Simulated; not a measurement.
Al(H)3(HNMe2) (C2H10AlN), SMILES CNC.[AlH3] (of its parts, which are bonded in the computed structure), neutral, multiplicity 1.

The structure is a stationary point at PBE0-D3(BJ)/def2-SVP. The structure was generated by enumeration; whether it is a known compound was not checked.

Two levels are set side by side: PBE/def2-SVPD and CAM-B3LYP/def2-SVPD. Energy differences of separate SCF runs at the same geometry; the states with an electron removed or added have multiplicity 2 and 2. Differences are taken from unrounded values.

```
quantity                           CAM-B3LYP
---------------------------------  ---------
vertical ionisation energy (eV)         9.83
vertical singlet–triplet gap (eV)       6.50
```

Problem. What does PBE give, and how far is it from CAM-B3LYP? (The exact figures need the calculation; the answer reports its results.)

Solution. 
```
quantity                            PBE  PBE minus CAM-B3LYP
---------------------------------  ----  -------------------
vertical ionisation energy (eV)    9.31                -0.51
vertical singlet–triplet gap (eV)  5.69                -0.81
```
